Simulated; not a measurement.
Q: Cf XCVII, 2 electrons, occupied as [He]. All-electron calculation, non-relativistic Kohn-Sham, PBE, spin-polarised, spherical densities, point nucleus; relativity is left out, which matters for an element this heavy. Program: a radial shooting solver on a logarithmic mesh with Libxc functionals. Some entries of the table are withheld. Estimate them.

| orbital | occ. | eigenvalue (eV) | <1/r> (bohr^-1) | <r> (bohr) |
|---|---|---|---|---|
| 1s | 2 | -128383.6 | (1) | (2) |
| 2s | 0 | (3) | 24.25 | 0.06182 |
| 2p | 0 | -31594.92 | (4) | (5) |

A: 
(1) 1s <1/r> (bohr^-1): 97.68
(2) 1s <r> (bohr): 0.01537
(3) 2s eigenvalue (eV): -31730.48
(4) 2p <1/r> (bohr^-1): 24.19
(5) 2p <r> (bohr): 0.05170

The calculation behind this took 0.05 s of wall time on one thread (processor not recorded).
